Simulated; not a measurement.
All-electron atom: Cm8+ in [Hg] 5f5 6p3.

Method: Dirac Kohn-Sham, PBE, spin-unpolarised, spherical densities, finite nucleus; open shells fill j = l - 1/2 first; Fermi nuclear charge, rms radius 5.8153 fm; computed with a radial shooting solver on a logarithmic mesh with Libxc functionals.

Energy parts (hartree):
| part | energy |
|---|---|
| total | -31324.2911 |
| kinetic | 39246.5961 |
| electron-nucleus | -81304.4752 |
| Hartree | 11247.8163 |
| exchange-correlation | -514.2283 |

Orbitals (lengths in bohr, moments of r in powers of bohr; <r^-3> diverges for s and p1/2):
orbital  occ.  eigenvalue (hartree)      <r^2>  <r^-3>
1s1/2       2             -4721.221  0.0002319       -
2s1/2       2             -899.6788   0.003390       -
2p1/2       2             -870.0742   0.002309       -
2p3/2       4             -695.9175   0.003469   41290
3s1/2       2             -233.2904    0.02196       -
3p1/2       2             -219.5382    0.01961       -
3p3/2       4             -178.9629    0.02568   10440
3d3/2       4             -157.0895    0.01916    1866
3d5/2       6             -149.0603    0.02076    1399
4s1/2       2             -63.94794     0.1009       -
4p1/2       2             -57.61703    0.09995       -
4p3/2       4             -46.80747     0.1264    2821
4d3/2       4             -36.71947     0.1244   477.8
4d5/2       6             -34.75996     0.1326   348.1
4f5/2       6             -21.48019     0.1230   88.29
4f7/2       8             -20.95084     0.1269   82.15
5s1/2       2             -17.60059     0.4204       -
5p1/2       2             -15.04891     0.4511       -
5p3/2       4             -12.34201     0.5684   704.8
5d3/2       4              -8.57079     0.6920   101.9
5d5/2       6              -8.16010     0.7381   73.29
5f5/2       5              -4.01577      1.273   11.28
5f7/2       0              -3.95066      1.314   10.39
6s1/2       2              -5.67794      1.793       -
6p1/2       2              -4.83417      2.081       -
6p3/2       1              -4.24784      2.584   153.6
6d3/2       0              -3.11630      3.650   19.35
6d5/2       0              -3.03789      3.840   14.17
7s1/2       0              -2.70172      6.270       -

The highest occupied level is 5f5/2 at -109.27 eV. Summed over all electrons, <r^2> = 32.28 bohr^2, which gives a Langevin (diamagnetic) susceptibility term of -25.6 x 10^-6 cm^3/mol. For comparison, the ionisation energy in NIST's Atomic Spectra Database is 128 eV (theoretical). In exact Kohn-Sham theory the highest level is minus the ionisation energy, but local and semilocal functionals leave it too shallow, through self-interaction and a potential that decays too fast; potentials with the right tail come closer. The density falls to 0.001 e/bohr^3 at r = 2.81 bohr.

Beside tabulated values, note that spin-unpolarised runs miss the spin-polarisation part of the exchange energy of open shells.

The calculation behind this took 0.18 s of wall time on one thread (processor not recorded).
